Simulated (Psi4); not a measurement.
Input for Psi4:
```
memory 2 GB

molecule mol {
1 3
  Cl   -0.000000   -0.000000   -0.463141
  O     0.000000    0.000000    0.984174
}

set basis def2-svp
set reference uhf
set freeze_core true

energy('ccsd(t)')
print_variables()
```

Question: What does this run give for the nuclear repulsion energy, coupled-cluster correlation energy (without the perturbative part), number of basis functions?

Answer: 
* **nuclear repulsion energy**: 49.7253 Eh
* **coupled-cluster correlation energy (without the perturbative part)**: -0.3104 Eh
* **number of basis functions**: 32

These values belong to the state on which the SCF converged, which isn't shown to be the lowest.
